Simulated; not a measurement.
Values are calculated unless marked as measured or tabulated.
All-electron atom: Fr37+ in [Kr] 4d10 4f4 (the NIST ground configuration).

Code: a radial shooting solver on a logarithmic mesh with Libxc functionals. Model: Dirac Kohn-Sham, relativistic LDA (MacDonald-Vosko exchange, VWN5 correlation), spin-unpolarised, spherical densities, finite nucleus; open shells fill j = l - 1/2 first; Fermi nuclear charge, rms radius 5.6951 fm.

Energy parts (eV):
part                       energy
total                  -638968.07
kinetic                 760907.24
electron-nucleus      -1556356.76
Hartree                 164797.85
exchange-correlation     -8316.40

Orbitals (lengths in bohr, moments of r in powers of bohr):
| orbital | occ. | eigenvalue (eV) | <r> | <1/r> |
|---|---|---|---|---|
| 1s1/2 | 2 | -101782.7 | 0.01488 | 110.7 |
| 2s1/2 | 2 | -19802.71 | 0.06176 | 27.67 |
| 2p1/2 | 2 | -19135.87 | 0.05034 | 27.63 |
| 2p3/2 | 4 | -16270.10 | 0.05984 | 21.30 |
| 3s1/2 | 2 | -5961.093 | 0.1599 | 10.17 |
| 3p1/2 | 2 | -5656.753 | 0.1505 | 10.09 |
| 3p3/2 | 4 | -4999.608 | 0.1673 | 8.424 |
| 3d3/2 | 4 | -4504.606 | 0.1447 | 8.320 |
| 3d5/2 | 6 | -4366.670 | 0.1497 | 7.965 |
| 4s1/2 | 2 | -2407.369 | 0.3355 | 4.589 |
| 4p1/2 | 2 | -2271.780 | 0.3324 | 4.501 |
| 4p3/2 | 4 | -2081.317 | 0.3610 | 3.935 |
| 4d3/2 | 4 | -1862.821 | 0.3520 | 3.798 |
| 4d5/2 | 6 | -1824.526 | 0.3601 | 3.677 |
| 4f5/2 | 4 | -1550.956 | 0.3342 | 3.475 |
| 4f7/2 | 0 | -1540.065 | 0.3377 | 3.432 |

The highest occupied level is 4f5/2 at -1551.0 eV. For comparison, the ionisation energy in NIST's Atomic Spectra Database is 1600 eV (theoretical). In exact Kohn-Sham theory the highest level is minus the ionisation energy, but local and semilocal functionals leave it too shallow, through self-interaction and a potential that decays too fast; potentials with the right tail come closer.

Beside tabulated values, note that spin-unpolarised runs miss the spin-polarisation part of the exchange energy of open shells.

Timing: the calculation behind this took 0.11 s of wall time on one thread (processor not recorded).
